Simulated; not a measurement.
Consider the substitution at a C–Si bond: `BO[SiH](C)Br` + `[CH2]1[NH][AlH]1` → `C[N]1[CH2][AlH]1` + `BO[SiH2]Br`.

Isolated molecules relaxed with PBE0-D4/def2-TZVP; ΔE leaves out vibrations. CCSD(T)/CBS adds triple-zeta CCSD(T) − MP2 to the extrapolated MP2 energy (def2 sets, frozen cores). Functionals use def2-TZVPP. B3LYP here is the variant with VWN-RPA as its local correlation; programs differ in this. For Br outer-core shells are correlated without core-valence functions, which leaves a few kJ/mol of doubt a bond. Scalar relativity is left out up to krypton. Each species was taken in one conformer, which may not be the lowest.

`BO[SiH](C)Br`:

```xyz
11

B    -1.481   -1.747   -0.082
O    -0.393   -1.018   -0.401
Si    0.714   -0.038    0.317
C     0.701    1.604   -0.527
Br    0.239    0.226    2.472
H    -2.018   -2.354   -0.966
H    -1.882   -1.772    1.048
H     2.020   -0.726    0.243
H     0.915    1.480   -1.591
H     1.458    2.261   -0.092
H    -0.274    2.084   -0.421
```

`[CH2]1[NH][AlH]1`:

```xyz
7

C    -0.315    0.740    0.263
N     0.529   -0.473    0.558
Al   -0.087   -0.651   -1.038
H    -1.219    0.841    0.869
H     0.227    1.688    0.217
H     0.991   -0.579    1.444
H    -0.125   -1.567   -2.313
```

`C[N]1[CH2][AlH]1`:

Cartesian coordinates in Å:
```
C 0.537 -0.915 -0.934
N 0.200 0.212 -0.133
C -0.841 0.096 0.943
Al 0.059 1.756 0.618
H 1.309 -0.648 -1.661
H 0.920 -1.746 -0.325
H -0.333 -1.294 -1.488
H -1.851 -0.122 0.579
H -0.576 -0.581 1.762
H 0.575 3.241 0.638
```

`BO[SiH2]Br`:

Cartesian coordinates in Å:
```
B 0.620 -1.454 0.174
O 0.744 -0.107 0.208
Si -0.388 1.078 0.048
Br -0.407 1.792 -2.042
H -0.466 -1.952 0.035
H 1.613 -2.110 0.295
H -1.733 0.553 0.366
H 0.016 2.200 0.916
```

```json
{"level": "r2SCAN-D4", "ΔE (kJ/mol)": "78.0"}
{"level": "B3LYP-D4", "ΔE (kJ/mol)": "72.5"}
{"level": "ωB97X-V", "ΔE (kJ/mol)": "74.2"}
{"level": "ωB97M-V", "ΔE (kJ/mol)": "79.1"}
{"level": "PBE", "ΔE (kJ/mol)": "71.2"}
{"level": "HF/CBS(def2)", "ΔE (kJ/mol)": "68.4"}
{"level": "MP2/CBS(def2)", "ΔE (kJ/mol)": "79.4"}
{"level": "CCSD/CBS(def2)", "ΔE (kJ/mol)": "77.8"}
```

(1) What does CCSD(T)/CBS give? (Best estimate.)

Largest T1 diagnostic among the species: 0.015.

## Answers

(1) The program gave: +77.5 kJ/mol. The listed levels differ from it by 0.5, -5.0, -3.3, 1.6, -6.3, -9.1, 1.9, 0.3 kJ/mol.

In def2-TZVPP, CCSD(T) changes the Hartree–Fock value by +4.7 kJ/mol (the triples alone add −0.2 kJ/mol) and MP2 changes it by +6.6 kJ/mol.

CCSD(T)/CBS has its own doubt, a few kJ/mol and more with outer-core shells, so smaller differences from it don't rank the levels.

Wall times of runs on species here (7 to 11 atoms): PBE0-D4/def2-TZVPP single point (4 runs), 1.4 to 3 s each; B3LYP-D4/def2-TZVPP single point (4 runs), 1.9 to 4.7 s each; wB97X-V/def2-TZVPP single point (4 runs), 4.4 to 9 s each; wB97M-V/def2-TZVPP single point (4 runs), 6 to 13 s each; PBE0-D4/def2-TZVP relaxation (4 runs), 12 to 35 s each; PBE0-D4/def2-TZVP vibrational analysis (3 runs), 42 s to 2.3 min each. They ran on 2 to 4 threads of Arm Neoverse V2 or Intel Xeon Platinum 8488C. The hosts were shared with other jobs. The program was a development build.
